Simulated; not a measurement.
Reactions of C$_{2}$H$_{7}$NZn, SMILES `NC[CH2][ZnH]`.

Program: an electronic-structure code. Geometries: PBE0-D4/def2-TZVP. ΔE: electronic, gas phase. CCSD(T)/CBS adds triple-zeta CCSD(T) − MP2 to the extrapolated MP2 energy (def2 sets, frozen cores). This one scheme is used for every species. def2 core potentials past Kr. For Ga, Sb outer-core shells are correlated without core-valence functions, which leaves a few kJ/mol of doubt a bond. Scalar relativity is left out up to krypton. Each species was taken in one conformer, which may not be the lowest. Close contacts that the SMILES don't draw, and that count in the energies: Zn···N 2.48 Å in `NC[CH2][ZnH]`.

```json
{"reaction": "`NC[CH2][ZnH]` + `C[SiH2]O` → `C[SiH2][O][ZnH]` + `CCN`", "MP2/CBS(def2) (kcal/mol)": "-21.4", "CCSD(T)/CBS(def2) (kcal/mol)": "-21.5"}
{"reaction": "`NC[CH2][ZnH]` + `BC` → `BC[CH2][ZnH]` + CH₃NH₂", "MP2/CBS(def2) (kcal/mol)": "8.3", "CCSD(T)/CBS(def2) (kcal/mol)": "8.4"}
{"reaction": "`NC[CH2][ZnH]` + `CCF` → `C[CH](F)[ZnH]` + `CCN`", "MP2/CBS(def2) (kcal/mol)": "8.9", "CCSD(T)/CBS(def2) (kcal/mol)": "8.2"}
{"reaction": "`NC[CH2][ZnH]` + BH₃ → `BC[CH2][ZnH]` + NH₃", "MP2/CBS(def2) (kcal/mol)": "-15.3", "CCSD(T)/CBS(def2) (kcal/mol)": "-14.6"}
{"reaction": "`NC[CH2][ZnH]` + `[OH][SbH2]` → `NC[O][SbH2]` + `[CH3][ZnH]`", "MP2/CBS(def2) (kcal/mol)": "4.0", "CCSD(T)/CBS(def2) (kcal/mol)": "3.9"}
{"reaction": "`NC[CH2][ZnH]` + H₂ → `CCN` + `[ZnH2]`", "MP2/CBS(def2) (kcal/mol)": "-3.9", "CCSD(T)/CBS(def2) (kcal/mol)": "-6.0"}
{"reaction": "`NC[CH2][ZnH]` + H₂S → `S[CH2][ZnH]` + CH₃NH₂", "MP2/CBS(def2) (kcal/mol)": "6.2", "CCSD(T)/CBS(def2) (kcal/mol)": "6.7"}
{"reaction": "`NC[CH2][ZnH]` + `CO[CH2][GaH][OH]` → `CO[CH2][GaH][ZnH]` + `NCCO`", "MP2/CBS(def2) (kcal/mol)": "27.8", "CCSD(T)/CBS(def2) (kcal/mol)": "24.4"}
{"reaction": "`NC[CH2][ZnH]` + CH₃OH → `C[O][ZnH]` + `CCN`", "MP2/CBS(def2) (kcal/mol)": "-12.5", "CCSD(T)/CBS(def2) (kcal/mol)": "-12.5"}
{"reaction": "`NC[CH2][ZnH]` + H₂O → `NCCO` + `[ZnH2]`", "MP2/CBS(def2) (kcal/mol)": "21.3", "CCSD(T)/CBS(def2) (kcal/mol)": "18.8"}
```

Largest T1 diagnostic: 0.017, for `C[O][ZnH]`.

Wall-clock times of runs on species here (2 to 12 atoms): PBE0-D4/def2-TZVP relaxation (24 runs), 0.15 to 79 s each on 2 to 4 threads, plus one NVIDIA H100 GPU for 2 of the runs; PBE0-D4/def2-TZVP vibrational analysis (20 runs), 0.15 s to 4.9 min each on 2 to 4 threads, plus one NVIDIA H100 GPU for one of the runs. They ran on various AMD EPYC and Arm Neoverse processors (where recorded). Some hosts and some GPUs were shared, and the program was a development build.
